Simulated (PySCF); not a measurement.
# Computed structure and properties of Tm(CH3)3

System: Tm(CH3)3 (singlet in the valence; each metal's 4f electrons, 12 of them, lie in its core potential, out of spins and levels); start: displaced along the imaginary mode (C3). Method: PySCF 2.14.0, RKS PBE0, Tm lcecp-1-SVP with ECP58, C def2-SVP, H def2-SVP; non-relativistic Hamiltonian with scalar-relativistic core potentials where named; density fitting; no spin-orbit coupling.

Input of the relaxation:

```python
mol = gto.M(atom='''
Tm    -0.00000     0.00000    -0.01209
C      2.35605    -0.00676     0.04564
H      2.79661     0.33251    -0.93680
H      2.78438     0.69274     0.81908
H      2.79802    -1.02222     0.25000
C     -1.17217     2.04378     0.04564
H     -1.68626     2.25568    -0.93680
H     -1.99212     2.06497     0.81908
H     -0.51374     2.93426     0.25000
C     -1.18388    -2.03702     0.04564
H     -1.11035    -2.58819    -0.93680
H     -0.79226    -2.75771     0.81908
H     -2.28428    -1.91204     0.25000''',
    basis={'Tm': 'lcecp-1-SVP', 'C': 'def2-SVP', 'H': 'def2-SVP'},
    ecp={'Tm': 'lcecp-1-SVP'},
    charge=0, spin=0)
mf = dft.RKS(mol, xc='PBE0')
mf.grids.atom_grid = (50, 194)  # f atoms: unpruned, at least (60, 302)
mf = mf.density_fit()  # fitting sets: Tm AutoAux, C def2-universal-JKFIT, H def2-universal-JKFIT
mf.conv_tol = 1e-08; mf.max_cycle = 55
mf.kernel(dm0)  # dm0: converged density of the start geometry
# quasi-Newton relaxation in Cartesian coordinates to a largest gradient under 0.00045 Eh/bohr, steps kept in the point group
```

Run from Python with OMP_NUM_THREADS=2; the lines above give its settings. Where DIIS fails, smearing, a level shift and second-order steps follow.
It took 100 s on 2 threads of Arm Neoverse V1, on a shared host, from the converged density of the start.

Course of the relaxation:

```csv
step,energy above end (eV),largest force component within the symmetry (eV/Å)
0,0.1194,0.558
1,0.0664,0.038
2,0.0655,0.044
3,0.0571,0.140
4,0.0545,0.178
5,0.0471,0.152
6,0.0312,0.162
7,0.0238,0.171
12,0.0027,0.069
13,0.0016,0.032
14,0.0009,0.042
15,0.0003,0.024
16,0.0001,0.014
17,0.0000,0.012
```
(The steps between are left out.)

Relaxed geometry (C3):

```xyz
13

Tm    0.0000    0.0000   -0.7491
C     2.2152   -0.0017   -0.0093
H     2.9688    0.2813   -0.7707
H     2.3460    0.7170    0.8232
H     2.5244   -0.9910    0.3805
C    -1.1061    1.9193   -0.0093
H    -1.7280    2.4304   -0.7707
H    -1.7940    1.6731    0.8232
H    -0.4040    2.6817    0.3805
C    -1.1091   -1.9176   -0.0093
H    -1.2408   -2.7117   -0.7707
H    -0.5520   -2.3902    0.8232
H    -2.1204   -1.6907    0.3805
```

```
      contact      Å
 Tm1–C2 (CH3)  2.335
 Tm1–C6 (CH3)  2.335
Tm1–C10 (CH3)  2.335
```

On the finer grid (75, 302):

```
HOMO                                                          : -6.27 eV
LUMO                                                          : -1.67 eV
Dipole about the centre of mass                               : 3.83 D
Set of Mulliken populations of Tm1 outside the core potential : s 2.51, p 6.26, d 1.14, f 0.02
D3(BJ) dispersion energy (not in the energies)                : -0.192 eV
```

```json
{"atom": "Tm1", "Mulliken (e)": "1.07", "Löwdin (e)": "0.72", "spin (e)": "0.00"}
{"atom": "C2", "Mulliken (e)": "-0.55", "Löwdin (e)": "-0.39", "spin (e)": "0.00"}
{"atom": "H3", "Mulliken (e)": "0.05", "Löwdin (e)": "0.04", "spin (e)": "0.00"}
{"atom": "H4", "Mulliken (e)": "0.07", "Löwdin (e)": "0.05", "spin (e)": "0.00"}
{"atom": "H5", "Mulliken (e)": "0.07", "Löwdin (e)": "0.05", "spin (e)": "0.00"}
{"atom": "C6", "Mulliken (e)": "-0.55", "Löwdin (e)": "-0.39", "spin (e)": "0.00"}
{"atom": "H7", "Mulliken (e)": "0.05", "Löwdin (e)": "0.04", "spin (e)": "0.00"}
{"atom": "H8", "Mulliken (e)": "0.07", "Löwdin (e)": "0.05", "spin (e)": "0.00"}
{"atom": "H9", "Mulliken (e)": "0.07", "Löwdin (e)": "0.05", "spin (e)": "0.00"}
{"atom": "C10", "Mulliken (e)": "-0.55", "Löwdin (e)": "-0.39", "spin (e)": "0.00"}
{"atom": "H11", "Mulliken (e)": "0.05", "Löwdin (e)": "0.04", "spin (e)": "0.00"}
{"atom": "H12", "Mulliken (e)": "0.07", "Löwdin (e)": "0.05", "spin (e)": "0.00"}
{"atom": "H13", "Mulliken (e)": "0.07", "Löwdin (e)": "0.05", "spin (e)": "0.00"}
```

The 4f levels lie in the core potential and are missing. Their spin isn't counted.

On the grid (50, 194), as all that follows. Harmonic modes: a minimum within the noise of the softest modes; lowest 20 cm⁻¹ (negative: unstable), highest 3099 cm⁻¹, zero-point energy 2.698 eV.

Taking off one CH3 (charge -1, singlet; the rest: singlet) in vacuum, both parts rigid, costs 9.65 eV; the small basis without counterpoise inflates it. Most of it is the attraction of opposite charges; other ways to part are cheaper, and one spin state was tried for the rest.

Rigid scan of CH3 along the line from its metal:

(distance to C2 (Å), energy (eV)): (2.04, 0.612), (2.14, 0.238), (2.24, 0.052), (2.34, 0.000), (2.44, 0.041), (2.54, 0.147), (2.74, 0.474), (3.04, 1.078), (3.44, 1.874), (3.94, 2.703)

One start shape was tried, so this needn't be the lowest isomer.

An lcecp potential fixes the number of 4f electrons, so in runs with it no electron can move into or out of that shell.
